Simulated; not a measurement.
Reactions of `C[BH][GeH3]`.

Computed with an electronic-structure code on PBE0-D4/def2-TZVP structures; ΔE is electronic, products minus reactants. CBS: MP2 limit from def2 TZ/QZ plus the TZ coupled-cluster correction, frozen cores. This one scheme is used for every species. For Ge outer-core shells are correlated without core-valence functions, which leaves a few kJ/mol of doubt a bond. Scalar relativity is left out up to krypton. One conformer a species, not always the lowest.

Problem. Order these by ΔE at CCSD(T)/CBS, lowest first. (Estimate.)
A. `C[BH][GeH3]` + ethanol → `CBOCC` + GeH₄
B. `C[BH][GeH3]` → `B[CH2][GeH3]`
C. `C[BH][GeH3]` + silanol → `O[SiH2][BH][GeH3]` + CH₄
D. `C[BH][GeH3]` + `[AlH3]` → `C[BH][AlH2]` + GeH₄
E. `C[BH][GeH3]` + `[GeH3][GeH2][GeH2][GeH2][GeH3]` → `[GeH3][GeH2][GeH2][GeH2][GeH2][GeH3]` + `BC`
F. `C[BH][GeH3]` + `O[SiH2]O[SiH2]Cl` → `O[SiH2][BH][GeH3]` + `CO[SiH2]Cl`
G. `C[BH][GeH3]` + `F[SiH]1CN1` → `F[SiH]1C[N]1[GeH3]` + `BC`
H. `C[BH][GeH3]` + `[AlH2][N]([SiH3])[SiH3]` → `[AlH2][BH][GeH3]` + `CN([SiH3])[SiH3]`

Solution. A (-1.67 eV), E (-0.48 eV), G (-0.31 eV), B (-0.12 eV), C (+0.16 eV), D (+0.27 eV), H (+2.26 eV), F (+2.60 eV).

Largest T1 diagnostic: 0.013, for `O[SiH2][BH][GeH3]`.

Wall-clock times of runs on species here: PBE0-D4/def2-TZVP vibrational analysis (17 runs), 1.7 s to 5 min each. They ran on 2 to 4 threads of various AMD EPYC, Arm Neoverse and Intel Xeon processors (where recorded). Some shared hosts; development build.
